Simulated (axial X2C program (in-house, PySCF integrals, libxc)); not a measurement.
Ω levels of FmNC from open-shell CI on f12 s1

Computed with an axial X2C code built on PySCF integrals: two-component X2C with atomic mean-field Coulomb and Gaunt terms, basis Fm dyall-v3z, N dyall-av3z, C dyall-v3z (cores contracted in-house). Orbitals come from Hartree–Fock averaged over the configuration Fm f12 s1; CI then distributes these electrons over the f, s shells of Fm.

Fm–N–C held linear, bonds 2.340 and 1.170 Å (the second held) (near the minimum of the configuration average).

Active spinors (ω > 0):

```tsv
shell	ω	ε (eV)	character
f	5/2	-11.49	100% Fm f
f	3/2	-11.39	100% Fm f
f	1/2	-11.29	99% Fm f
f	7/2	-9.45	100% Fm f
f	5/2	-9.36	100% Fm f
f	3/2	-9.29	100% Fm f
f	1/2	-9.21	99% Fm f
s	1/2	-3.14	67% Fm s, 15% Fm p, 10% N p
```

Lowest levels of this model:

```json
{"Ω": "1/2", "energy (cm⁻¹)": "0", "g∥": "1.25", "μ (D)": "-6.93", "configuration": "100% f12 s1"}
{"Ω": "3/2", "energy (cm⁻¹)": "45", "g∥": "3.77", "μ (D)": "-6.93", "configuration": "100% f12 s1"}
{"Ω": "5/2", "energy (cm⁻¹)": "158", "g∥": "6.32", "μ (D)": "-6.94", "configuration": "100% f12 s1"}
{"Ω": "7/2", "energy (cm⁻¹)": "376", "g∥": "8.83", "μ (D)": "-6.94", "configuration": "100% f12 s1"}
{"Ω": "9/2", "energy (cm⁻¹)": "736", "g∥": "11.26", "μ (D)": "-6.92", "configuration": "100% f12 s1"}
{"Ω": "1/2", "energy (cm⁻¹)": "797", "g∥": "1.08", "μ (D)": "-6.93", "configuration": "100% f12 s1"}
{"Ω": "3/2", "energy (cm⁻¹)": "862", "g∥": "3.24", "μ (D)": "-6.94", "configuration": "100% f12 s1"}
{"Ω": "5/2", "energy (cm⁻¹)": "1050", "g∥": "5.39", "μ (D)": "-6.95", "configuration": "100% f12 s1"}
{"Ω": "11/2", "energy (cm⁻¹)": "1242", "g∥": "13.62", "μ (D)": "-6.89", "configuration": "100% f12 s1"}
{"Ω": "7/2", "energy (cm⁻¹)": "1425", "g∥": "7.56", "μ (D)": "-6.93", "configuration": "100% f12 s1"}
{"Ω": "13/2", "energy (cm⁻¹)": "1804", "g∥": "15.95", "μ (D)": "-6.87", "configuration": "100% f12 s1"}
{"Ω": "9/2", "energy (cm⁻¹)": "1961", "g∥": "9.77", "μ (D)": "-6.89", "configuration": "100% f12 s1"}
{"Ω": "11/2", "energy (cm⁻¹)": "2474", "g∥": "12.02", "μ (D)": "-6.87", "configuration": "100% f12 s1"}
{"Ω": "9/2", "energy (cm⁻¹)": "4763", "g∥": "11.21", "μ (D)": "-6.91", "configuration": "100% f12 s1"}
{"Ω": "7/2", "energy (cm⁻¹)": "4805", "g∥": "8.58", "μ (D)": "-6.94", "configuration": "100% f12 s1"}
{"Ω": "5/2", "energy (cm⁻¹)": "4969", "g∥": "5.66", "μ (D)": "-6.93", "configuration": "100% f12 s1"}
{"Ω": "3/2", "energy (cm⁻¹)": "5136", "g∥": "3.41", "μ (D)": "-6.91", "configuration": "100% f12 s1"}
{"Ω": "1/2", "energy (cm⁻¹)": "5201", "g∥": "1.17", "μ (D)": "-6.91", "configuration": "100% f12 s1"}
{"Ω": "7/2", "energy (cm⁻¹)": "5257", "g∥": "7.43", "μ (D)": "-6.92", "configuration": "100% f12 s1"}
{"Ω": "5/2", "energy (cm⁻¹)": "5376", "g∥": "5.71", "μ (D)": "-6.92", "configuration": "100% f12 s1"}
{"Ω": "3/2", "energy (cm⁻¹)": "5565", "g∥": "3.40", "μ (D)": "-6.91", "configuration": "100% f12 s1"}
{"Ω": "1/2", "energy (cm⁻¹)": "5623", "g∥": "1.09", "μ (D)": "-6.91", "configuration": "100% f12 s1"}
{"Ω": "9/2", "energy (cm⁻¹)": "14226", "g∥": "10.25", "μ (D)": "-6.89", "configuration": "100% f12 s1"}
{"Ω": "11/2", "energy (cm⁻¹)": "14838", "g∥": "12.28", "μ (D)": "-6.87", "configuration": "100% f12 s1"}
```

g∥ is the magnitude of 2⟨Lz + ge Sz⟩ for the +Ω component. μ is positive if the C end is positive.

From Ω and g∥ of the lowest level, whose 2⟨Lz + ge Sz⟩ is positive, find ⟨Sz⟩ and ⟨Lz⟩ (ge = 2.0023).

Ω = ⟨Lz⟩ + ⟨Sz⟩ = 1/2 and ⟨Lz⟩ + ge⟨Sz⟩ = 0.625, so ⟨Sz⟩ = 0.12 and ⟨Lz⟩ = 0.38.

Occupations of the active spinors in the lowest level by ω, shell by shell in order of energy: -7/2: 0.99; -5/2: 1.00 0.79; -3/2: 0.99 0.40; -1/2: 0.97 0.85 0.45; 1/2: 0.98 0.59 0.55; 3/2: 1.00 0.52; 5/2: 1.00 0.93; 7/2: 1.00. The leading determinant has weight 0.33 among 67.

This point took 4 s on 1 thread of AMD EPYC 9R45 96-Core Processor (Zen 5) (shared host).

Dynamic correlation is missing, so gaps between terms are too wide and other configurations may lie lower; the lowest level listed is that of this model, not necessarily the ground state. At most 4 roots were kept for each Ω > 0 (twice that for Ω = 0) within 2.2 eV of the lowest, so higher up levels can be missing between those listed; levels with Ω > 0 are doubly degenerate and listed once, Ω = 0 levels singly. The molecule was held linear; bending was not examined.
